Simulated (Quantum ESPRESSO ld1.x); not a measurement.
K3+, configuration [Ne] 3s2 3p4 (the NIST ground configuration). All-electron calculation, scalar-relativistic Kohn-Sham, LDA (Slater exchange, Perdew-Zunger correlation), spin-polarised, spherical densities, point nucleus; open shells are filled with parallel spins first. Program: ld1.x of Quantum ESPRESSO 7.5.

Unscreened Slater integrals over Kohn-Sham orbitals (eV). They are taken over the spin-up orbitals. Empty in this configuration: 3d, 4s.

| integral | value |
|---|---|
| F0(4s,4s) | 8.3685 |
| F0(4s,3d) | 10.173 |
| G2(4s,3d) | 1.5702 |
| F0(4s,3p) | 10.464 |
| G1(4s,3p) | 0.99096 |
| F0(4s,3s) | 10.571 |
| G0(4s,3s) | 0.70583 |
| F0(3d,3d) | 16.255 |
| F2(3d,3d) | 7.8637 |
| F4(3d,3d) | 4.9671 |
| F0(3d,3p) | 17.481 |
| F2(3d,3p) | 8.5210 |
| G1(3d,3p) | 10.659 |
| G3(3d,3p) | 6.4929 |
| F0(3d,3s) | 18.012 |
| G2(3d,3s) | 8.1546 |
| F0(3p,3p) | 19.063 |
| F2(3p,3p) | 9.6556 |
| F0(3p,3s) | 19.704 |
| G1(3p,3s) | 13.152 |
| F0(3s,3s) | 20.423 |

Derived for the open shells (J is the average intra-shell exchange parameter used in DFT+U). 3p: J = F2/5 = 1.931 eV; in LS coupling 1D lies 6 F2/25 = 2.317 eV above 3P.

Run time: the calculation behind this took 0.73 s of wall time on one thread (processor not recorded).
